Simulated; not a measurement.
Results at the PBE0-D4/def2-TZVP geometry: HOMO–LUMO gap (PBE/def2-TZVPP) 3.95 eV; size of the dipole moment (PBE/def2-TZVPP) 1.08 D; HOMO energy (B3LYP/def2-TZVPP) -6.32 eV.

(1) Which molecule gave them?
A. `[SiH3][SiH]1[CH2][GeH2]1`
B. `[CH3][GeH]1[SiH2][SiH2]1`
C. `C=[N][SbH2]`
D. `OBO[SiH2][SiH3]`

## Answers

(1) B. The others give `[SiH3][SiH]1[CH2][GeH2]1`: 4.16, 0.42, -6.33; `OBO[SiH2][SiH3]`: 5.79, 1.22, -7.97; `C=[N][SbH2]`: 3.85, 1.21, -6.73.

B3LYP here is the variant with VWN-RPA as its local correlation; programs differ in this.

Wall-clock times of runs on species here: PBE0-D4/def2-TZVP vibrational analysis (2 runs), 72 s to 2.8 min each. They ran on 2 to 4 threads of Arm Neoverse V1 or Intel Xeon Platinum 8559C. Shared hosts; development build.
